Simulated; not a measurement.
Dispersion coefficients C6 (hartree bohr^6) between ground-configuration atoms and ions, from the Casimir-Polder integral (3/pi) of alpha_A(iw) alpha_B(iw). All-electron calculation, non-relativistic Kohn-Sham, PBE, spin-unpolarised, spherical densities, point nucleus. Program: a radial shooting solver on a logarithmic mesh with Libxc functionals. Response by self-consistent Sternheimer equations with the Hartree and adiabatic LDA kernel. For heavy and open-shell atoms this level of theory can miss by tens of per cent.

C6,Tl,Be+,Eu,Sr,Hs+,Pt+,Db3+,Bh3+,Mo
Tl,1040,,,,,,,,
Be+,228.5,50.85,,,,,,,
Eu,1889,420.0,3658,,,,,,
Sr,1762,392.6,3413,3187,,,,,
Hs+,786.3,170.7,1365,1273,612.5,,,,
Pt+,284.4,58.96,448.6,415.8,236.1,105.5,,,
Db3+,196.5,39.77,300.5,277.3,166.6,78.53,59.95,,
Bh3+,203.1,41.05,309.4,285.5,172.6,81.66,62.35,64.85,
Mo,1012,222.9,1856,1732,760.0,270.9,186.0,192.2,986.5

Static polarisabilities (bohr^3): Tl ([Hg] 6p1) 91.00, Be+ ([He] 2s1) 19.60, Eu ([Xe] 4f7 6s2) 215.1, Sr ([Kr] 5s2) 198.3, Hs+ ([Rn] 5f14 6d5 7s2) 55.85, Pt+ ([Xe] 4f14 5d9) 14.34, Db3+ ([Rn] 5f14 6d2) 8.959, Bh3+ ([Rn] 5f14 6d4) 9.111, Mo ([Kr] 4d5 5s1) 91.44. The combination rule 2 Ca Cb / ((alpha_b/alpha_a) Ca + (alpha_a/alpha_b) Cb) gives 778.6 for Tl-Hs+, against 786.3 from the integral.

Time and hardware: 9 timed runs behind this needed 0.11 to 5.2 s of wall time each (median 1.4 s), on one thread (processor not recorded).
